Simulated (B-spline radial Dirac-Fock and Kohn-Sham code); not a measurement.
Z = 104 (rutherfordium), transition energy 100 keV. The computed values come from an atomic code on a B-spline grid: a Dirac-Hartree-Slater potential of the neutral atom with a Latter tail (no hole, which puts coefficients of high multipoles low close above an edge), finite nucleus with surface currents. The K shell is not open to conversion at this energy. Subshells that would emit electrons below 1 keV are left out.

Task: A pure transition shows α(L) = 586, L1/L2 = 0.0512 and L1/L3 = 0.117. What is its multipolarity?
A. E1
B. E4
C. M1
D. M3
E. M4
F. M2
G. E2
H. E3

Result: H. For comparison, α(L), L1/L2, L1/L3 are E1 0.131, 1.08, 1.46; E2 27.6, 0.0669, 0.123; E4 6840, 0.0428, 0.100; M1 12.3, 6.42, 315; M2 167, 9.17, 3.60; M3 2770, 8.13, 0.462; M4 39600, 6.93, 0.161.
